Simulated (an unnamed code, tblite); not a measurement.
Cost and result up the ladder for HAT-CN (C18N12) (30 atoms). Charge 0, multiplicity 1. Geometry: r2SCAN-D4/def2-SVP.

| atom | x (Å) | y (Å) | z (Å) |
| --- | --- | --- | --- |
| N1 | -4.657 | -1.468 | -3.699 |
| C2 | -3.832 | -1.349 | -2.886 |
| C3 | -2.827 | -1.229 | -1.868 |
| N4 | -1.951 | -0.240 | -1.966 |
| C5 | -1.020 | -0.140 | -1.010 |
| C6 | -0.039 | 0.941 | -1.093 |
| N7 | -0.105 | 1.795 | -2.121 |
| C8 | 0.796 | 2.765 | -2.172 |
| C9 | 0.738 | 3.688 | -3.269 |
| N10 | 0.713 | 4.450 | -4.149 |
| C11 | 1.807 | 2.895 | -1.161 |
| C12 | 2.776 | 3.951 | -1.231 |
| N13 | 3.551 | 4.816 | -1.311 |
| N14 | 1.872 | 2.051 | -0.142 |
| C15 | 0.962 | 1.071 | -0.090 |
| C16 | 1.010 | 0.124 | 1.023 |
| N17 | 1.961 | 0.268 | 1.953 |
| C18 | 1.983 | -0.604 | 2.950 |
| C19 | 2.997 | -0.461 | 3.955 |
| N20 | 3.810 | -0.367 | 4.783 |
| C21 | 1.020 | -1.666 | 3.030 |
| C22 | 1.057 | -2.603 | 4.116 |
| N23 | 1.109 | -3.350 | 5.007 |
| N24 | 0.078 | -1.809 | 2.110 |
| C25 | 0.056 | -0.929 | 1.102 |
| C26 | -0.973 | -1.063 | 0.072 |
| N27 | -1.858 | -2.062 | 0.170 |
| C28 | -2.779 | -2.161 | -0.777 |
| C29 | -3.735 | -3.228 | -0.687 |
| N30 | -4.521 | -4.085 | -0.636 |

The unnamed code on 4 threads of AMD EPYC 7R13 on a shared host and a share (37 GiB) of an NVIDIA H100 80GB HBM3; xTB runs through tblite. Times are rough, summed over both states, and most runs start from the orbitals of an earlier one. PBE0-D4/def2-TZVP serves as the yardstick here, not as an exact answer. The other state is a triplet.

The xTB rows come from tblite. Single mean-field runs in def2-TZVP are fitted with def2-universal-jkfit. HOMO above LUMO, or a gap near zero within one spin, warns that the state may not be the lowest or that an electron is smeared out.

xTB has no spin-polarisation term.

| level | functions | wall time | vertical triplet (eV) | difference from PBE0-D4/def2-TZVP (eV) | remarks |
| --- | --- | --- | --- | --- | --- |
| GFN1-xTB | 120 | – | 2.00 | -0.94 | – |
| GFN2-xTB | 120 | – | 1.26 | -1.69 | – |
| PBE-D4/def2-TZVP | 930 | 17 s | 2.46 | -0.48 | gap within one spin near zero (triplet) |
| PBE0-D4/def2-TZVP (with forces) | 930 | 18 s | 2.94 | 0.00 | – |
